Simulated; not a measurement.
Results of a calculation; reference values are marked as such.
Problem. All-electron atom: Bk IV in [Rn] 5f8. Code: a radial shooting solver on a logarithmic mesh with Libxc functionals. Model: scalar-relativistic Kohn-Sham, r2SCAN, spin-unpolarised, spherical densities, finite nucleus; meta-GGA in the generalised Kohn-Sham scheme; Fermi nuclear charge, rms radius 5.82 fm (estimated from 0.836 A^(1/3) + 0.57 fm). Some entries of the table are withheld. Estimate them.

orbital,occ.,eigenvalue (eV),<r^2> (bohr^2),<r> (bohr)
1s,2,-132231.2,0.0002247,(1)
2s,2,-25301.13,0.003331,0.05283
2p,6,-20617.64,0.003069,0.04999
3s,2,(2),0.02133,0.1364
3p,6,-5245.494,0.02339,0.1419
3d,10,-4213.397,0.01959,0.1295
4s,2,-1745.609,0.09730,0.2937
4p,6,-1324.469,0.1151,(3)
4d,10,(4),0.1249,0.3296
4f,14,-523.2566,(5),0.3215
5s,2,-419.3866,0.4062,0.6030
5p,6,-286.4147,0.5189,0.6802
5d,10,-153.0580,0.7053,0.7882
6s,2,(6),1.944,1.320
6p,6,-51.3181,2.936,1.619
5f,8,-31.6232,1.617,1.157

Solution. 
(1) 1s <r> (bohr): 0.01260
(2) 3s eigenvalue (eV): -6533.551
(3) 4p <r> (bohr): 0.3184
(4) 4d eigenvalue (eV): -929.5350
(5) 4f <r^2> (bohr^2): 0.1203
(6) 6s eigenvalue (eV): -83.4801

Timing: the calculation behind this needed 0.22 s of wall time on one thread (processor not recorded).
